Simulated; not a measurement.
Results of a calculation; reference values are marked as such.
Dy4+, configuration [Kr] 4d10 4f8 5p6 5d2 (not the ground configuration).

Level of theory: Dirac Kohn-Sham, PBEsol, spin-unpolarised, spherical densities, finite nucleus; open shells fill j = l - 1/2 first; Fermi nuclear charge, rms radius 5.2218 fm (a radial shooting solver on a logarithmic mesh with Libxc functionals).

Energy parts (hartree):
| part | energy |
|---|---|
| total | -12155.7130 |
| kinetic | 13330.4312 |
| electron-nucleus | -29839.9176 |
| Hartree | 4611.8264 |
| exchange-correlation | -258.0531 |

Orbitals (lengths in bohr, moments of r in powers of bohr; <r^-3> diverges for s and p1/2; r(90%) holds 90 % of the orbital's charge):
orbital  occ.  eigenvalue (hartree)  <r^-3>  r(90%)      <r>       <r^4>
1s1/2       2             -1970.903       -  0.0383  0.02112   9.929e-07
2s1/2       2             -329.9545       -   0.139  0.08925   0.0001555
2p1/2       2             -313.9771       -   0.123  0.07439  0.00009564
2p3/2       4             -284.5903   11000   0.132  0.08145   0.0001280
3s1/2       2             -75.25499       -   0.344   0.2342    0.005971
3p1/2       2             -68.27419       -   0.336   0.2239    0.005390
3p3/2       4             -62.17396    2364   0.355   0.2372    0.006699
3d3/2       4             -50.14991   400.0   0.327   0.2097    0.004777
3d5/2       6             -48.81779   352.7   0.333   0.2139    0.005108
4s1/2       2             -16.71505       -   0.760   0.5288      0.1449
4p1/2       2             -13.95702       -   0.784   0.5387      0.1630
4p3/2       4             -12.58058   534.5   0.827   0.5688      0.2020
4d3/2       4              -8.02681   77.58   0.898   0.5983      0.2779
4d5/2       6              -7.77520   67.39   0.913   0.6087      0.2975
4f5/2       6              -2.30615   10.72    1.23   0.7429       1.074
4f7/2       2              -2.26810   10.34    1.25   0.7509       1.124
5p1/2       2              -2.87797       -    1.94    1.344       6.084
5p3/2       4              -2.65652   85.74    2.05    1.420       7.558
5d3/2       2              -1.52231   8.332    2.67    1.812       21.66
5d5/2       0              -1.49561   7.239    2.71    1.841       23.01

The highest occupied level is 5d3/2 at -41.424 eV. The electron density at the nucleus is 7.385e+05 e/bohr^3. Summed over all electrons, <r^2> = 34.24 bohr^2, which gives a Langevin (diamagnetic) susceptibility term of -27.1 x 10^-6 cm^3/mol.

Cost: the calculation behind this took 0.2 s (wall time) on one thread (processor not recorded).
